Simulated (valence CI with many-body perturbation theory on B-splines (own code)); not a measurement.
Results of a calculation; reference values are marked as such.
## From CI to CI+MBPT in Rf³¹⁺

Level of theory: relativistic CI+MBPT: five valence electrons over a frozen Dirac-Fock core [Xe] 4f14, radial functions for each j: 7 s, 7 p, 8 d, 6 f, 4 g, 1 h, with the one-electron correlation potential Σ1, the two-electron term Σ2, the three-electron term Σ3, Breit, model QED; selected CI, second order for the rest (own B-spline code, finite nucleus).

The last digits are not significant, and no measured levels were compared; by estimate large intervals hold to a few tenths of a per cent, small ones and those within an open d or f shell to about a per cent. Only levels of the ground parity were solved; by the run's estimate the other parity begins above the list, which can be wrong where configurations are misplaced.

Each rung adds one term. CI alone is the Dirac-Coulomb CI over the frozen core; QED comes last and gives the full result, which names the levels. Energies are above (5d3/2^4 5d5/2) J=5/2 on the same rung, in cm⁻¹.

Levels are named by their leading jj configuration (3d3/2^4 stands for four electrons in 3d with j = 3/2), which in mixed levels can hold well under half, so a name can repeat and another be missing. Letters in brackets count levels of one name in rising energy.

| Level | CI alone | + Σ1 | + Σ2 | + Σ3 | + Breit | Full |
| --- | --- | --- | --- | --- | --- | --- |
| (5d3/2^3 5d5/2^2) J=5/2 [a] | 162965 | 164720 | 166249 | 166777 | 164129 | 164571 |
| (5d3/2^3 5d5/2^2) J=7/2 [a] | 191537 | 193293 | 193372 | 193280 | 190488 | 190927 |
| (5d3/2^3 5d5/2^2) J=3/2 [a] | 193698 | 195449 | 196681 | 196430 | 193877 | 194316 |
| (5d3/2^3 5d5/2^2) J=11/2 | 199791 | 201567 | 200286 | 200291 | 197182 | 197621 |
| (5d3/2^3 5d5/2^2) J=9/2 | 209228 | 211016 | 209978 | 209709 | 206734 | 207177 |
| (5d3/2^3 5d5/2^2) J=5/2 [b] | 215741 | 217539 | 217431 | 216922 | 214111 | 214556 |
| (5d3/2^3 5d5/2^2) J=1/2 | 223083 | 224921 | 225423 | 224692 | 221997 | 222452 |
| (5d3/2^3 5d5/2^2) J=7/2 [b] | 226617 | 228407 | 227340 | 226472 | 223640 | 224082 |
| (5d3/2^3 5d5/2^2) J=3/2 [b] | 263318 | 265174 | 266264 | 264922 | 262287 | 262747 |
| (5d3/2^2 5d5/2^3) J=5/2 [a] | 350866 | 354336 | 357412 | 357637 | 352390 | 353265 |
| (5d3/2^2 5d5/2^3) J=7/2 [a] | 373132 | 376649 | 378100 | 377955 | 372501 | 373383 |
| (5d3/2^2 5d5/2^3) J=11/2 | 379116 | 382649 | 382690 | 382730 | 376967 | 377849 |
| (5d3/2^2 5d5/2^3) J=9/2 [a] | 381341 | 384864 | 385546 | 385329 | 379724 | 380604 |
| (5d3/2^2 5d5/2^3) J=1/2 [a] | 386935 | 390464 | 392510 | 391954 | 386689 | 387572 |
| (5d3/2^2 5d5/2^3) J=13/2 | 394989 | 398545 | 397425 | 397190 | 391172 | 392052 |
| (5d3/2^2 5d5/2^3) J=3/2 [a] | 391057 | 394568 | 398482 | 397833 | 392561 | 393445 |
| (5d3/2^2 5d5/2^3) J=5/2 [b] | 395100 | 398627 | 400204 | 399548 | 394123 | 395005 |
| (5d3/2^2 5d5/2^3) J=9/2 [b] | 409925 | 413454 | 415271 | 414549 | 408985 | 409868 |
| (5d3/2^2 5d5/2^3) J=7/2 [b] | 415508 | 419059 | 419352 | 418320 | 412703 | 413586 |
| (5d3/2^2 5d5/2^3) J=5/2 [c] | 415626 | 419153 | 421527 | 420485 | 415176 | 416059 |
| (5d3/2^2 5d5/2^3) J=3/2 [b] | 418739 | 422250 | 423050 | 421442 | 416048 | 416925 |
| (5d3/2^2 5d5/2^3) J=1/2 [b] | 430259 | 433783 | 436101 | 434435 | 429142 | 430024 |
| (5d3/2^2 5d5/2^3) J=7/2 [c] | 433869 | 437418 | 438963 | 437534 | 432015 | 432900 |
| (5d3/2^2 5d5/2^3) J=9/2 [c] | 454159 | 457728 | 457564 | 456026 | 450445 | 451332 |
| (5d3/2^2 5d5/2^3) J=3/2 [c] | 483563 | 487120 | 486930 | 484546 | 479291 | 480175 |
| (5d3/2^2 5d5/2^3) J=5/2 [d] | 493328 | 496923 | 497705 | 495311 | 489956 | 490850 |
| (5d3/2 5d5/2^4) J=5/2 [a] | 563755 | 568986 | 574702 | 573957 | 565991 | 567312 |
| (5d3/2 5d5/2^4) J=7/2 [a] | 586452 | 591731 | 596181 | 595190 | 587027 | 588355 |
| (5d3/2 5d5/2^4) J=3/2 [a] | 590428 | 595689 | 601144 | 599997 | 592036 | 593358 |
| (5d3/2 5d5/2^4) J=11/2 | 595055 | 600354 | 603315 | 602520 | 594036 | 595361 |
| (5d3/2 5d5/2^4) J=9/2 | 607788 | 613072 | 615874 | 614525 | 606243 | 607568 |

**Question.** How does the ionisation energy move along the ladder, and which term matters most?

**Answer.** CI alone 969.01, + Σ1 971.24, + Σ2 973.64, + Σ3 973.64, + Breit 973.25, + QED 973.28 eV. The largest step is Σ2, 2.40 eV, with Σ1 about as large (2.23). NIST lists 972 ± 4 eV (theoretical).

Run time: the run behind this took 5.6 min (wall time) on one thread of Arm Neoverse V1. The host was shared, so the time is rough.
